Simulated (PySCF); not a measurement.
In vacuum, one conformer, no relativistic terms, equivalent nuclei averaged. GFN2-xTB structure; GIAO PBE0/pcSseg-1 shieldings; PySCF 2.14.0 with density-fitted response routines.

δ = σ(ref) − σ, references computed at the same level: ¹H (σ = 31.72 ppm) and ¹³C (σ = 186.93 ppm) against TMS. Shifts are as computed. Against solution values, carbons near 30 ppm lie about +3 ppm off and those near 130 ppm about +5 ppm. Of 1211 compounds with measured shifts, 218 miss one by over three times the rms of a fit or turn the order of signals round; such compounds aren't used in these exercises.

**Question.** Order these molecules by the shift of their most deshielded carbon, lowest δ first.
A. C#CC(F)(F)F
B. Fc1ccc2ncoc2c1
C. [SiH3]OC=C1C=CC=C1
D. O=C=PCP

**Answer.** A (122.8 ppm, CF3 carbon), C (158.5 ppm, alkene carbon bearing oxygen), B (169.8 ppm, aromatic carbon bearing fluorine), D (229.5 ppm, central carbon of a heterocumulene).

**Question.** Order these molecules by the shift of their most shielded carbon-bound hydrogen, lowest δ first.
A. C#CC(F)(F)F
B. O=C=PCP
C. Fc1ccc2ncoc2c1
D. [SiH3]OC=C1C=CC=C1

**Answer.** B (1.62 ppm, hydrogen on an sp3 CH2 bonded to 2 P), A (2.29 ppm, hydrogen on a terminal alkyne carbon), D (6.41 ppm, hydrogen on an alkene CH), C (7.54 ppm, hydrogen on an aromatic CH).

**Question.** How many ¹³C and ¹H signals does each give (equivalence by symmetry and fast rotation, but not about amide C–N or C=N bonds)? `Fc1ccc2ncoc2c1`, `O=C=PCP`, `[SiH3]OC=C1C=CC=C1`, `C#CC(F)(F)F`

**Answer.** Fc1ccc2ncoc2c1: 7 C, 4 H; O=C=PCP: 2 C, 2 H; [SiH3]OC=C1C=CC=C1: 6 C, 6 H; C#CC(F)(F)F: 3 C, 1 H.

Run times: 4 timed runs behind this (PBE0/pcSseg-1 NMR shielding; inputs of 7 to 16 atoms) took 6.9 to 58 s of wall time each, on one thread of Arm Neoverse N1 (where recorded). Some hosts were shared, so the times are rough.
